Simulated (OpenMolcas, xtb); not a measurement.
## A ladder of methods for CH4F2NSi (SMILES [CH2][Si](N)(F)F)

The species is CH4F2NSi (9 atoms), meant as a doublet with charge 0. SMILES: `[CH2][Si](N)(F)F`. Geometry: relaxed at PBE0-D4/def2-TZVP. This is one conformer, not always the lowest.

```
atom    x (Å)    y (Å)    z (Å)
   C  -0.7631   1.1609  -0.6673
  Si   0.5131  -0.0626  -0.2223
   N   0.0409  -1.0271   1.0797
   F   0.8675  -0.8654  -1.5526
   F   1.8911   0.6050   0.2090
   H  -1.3410   1.6942   0.0797
   H  -0.9756   1.4301  -1.6964
   H  -0.8636  -1.4657   1.1129
   H   0.7195  -1.5157   1.6402
```

Each level gives the dipole moment (D). The values are calculated.

```tsv
level	kind	program	value (D)
GFN0-xTB	semi-empirical	xtb	2.80
UHF/def2-SVP	Hartree–Fock	OpenMolcas	2.82
USVWN5/def2-SVP	LDA	OpenMolcas	2.56
UPBE/def2-SVP	GGA	OpenMolcas	2.47
UTPSS/def2-SVP	meta-GGA	OpenMolcas	2.46
UB3LYP/def2-SVP	global hybrid	OpenMolcas	2.57
```

The values span 2.46 to 2.82 D. Magnitudes only.

Wall times with 9 atoms in the input: OpenMolcas (5 runs), 11 to 61 s each on one thread of Intel Xeon Platinum 8375C (Ice Lake). Each time covers all that its run computed. The hosts were shared with other jobs, which can slow a run.
